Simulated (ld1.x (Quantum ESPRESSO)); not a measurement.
**PBE PAW dataset for Es (Z = 99), scalar-relativistic all-electron reference.**

- Element: Es
- Generator: ld1.x (Quantum ESPRESSO) 7.5
- Type: PAW
- Functional: PBE
- Relativity: scalar-relativistic
- Frozen core: [Xe] 4f14 5d10
- Valence charge: 21
- Reference configuration: 5f11 6s2 6p6 6d0 7s2 7p0
- Partial waves: 6s (bound): rcut 1.65, rcutus 1.85 bohr; 7s (bound): rcut 1.65, rcutus 1.85 bohr; 6p (bound): rcut 2.55, rcutus 3.60 bohr; 7p (bound, empty): rcut 2.55, rcutus 3.60 bohr; 6d (bound, empty): rcut 3.20, rcutus 3.75 bohr; 6d channel at 0.3 Ry: rcut 3.20, rcutus 3.75 bohr; 5f (bound): rcut 1.10, rcutus 1.20 bohr; 5f channel at 4.05 Ry: rcut 1.10, rcutus 1.20 bohr
- Local potential: all-electron potential smoothed inside 1.35 bohr (lloc = -1)
- Core correction: Bessel-smoothed model core inside 1.10 bohr
- Augmentation charge: PSQ, inside the norm-conserving radii

All-electron outer shells of the reference configuration (PBE, scalar-relativistic, ld1.x):

```tsv
shell	level (eV)	outermost node (bohr)	outermost maximum (bohr)
5p	-272.11	0.36	0.62
5d	-131.47	0.38	0.69
6s	-58.16	0.67	1.17
6p	-24.53	0.77	1.43
5f	-4.53	0.38	0.84
7s	-4.01	1.53	3.25
7p	-0.85	2.02	5.10
6d	-0.63	0.93	2.44
```

(1) What does a ghost test show?

(2) Is the overlap operator S = 1 + Σ q|β⟩⟨β| positive definite (Bessel basis up to 400 Ry)?

Results:

(1) Ghost states, extra bound levels that the all-electron valence spectrum of the same l lacks: s at -131.7 eV, d at -31.9 eV (p not tested). A true bound ghost makes a file unfit for plane-wave use.

(2) No: its lowest eigenvalue is -1.374, in the p channel, so the generalised eigenproblem breaks down once the basis is large enough.

Its largest configuration-test error is -36 meV (5f11 6s2 6p6 6d0 7s0 7p0). Test run stopped at test 5 of 7 (negative rho), 1 before it not solved. Not counted: 5f10 6s2 6p6 6d0 7s0 7p0 (solver errors, printed error -2718 eV).

Its overlap operator is not positive definite in a basis up to 400 Ry (lowest eigenvalue p -1.37), so the file is unfit for use: the generalised eigenproblem breaks down once the basis is large enough, and its test numbers describe a broken file.

The run behind this took 2.5 s of wall time on one thread (processor not recorded).
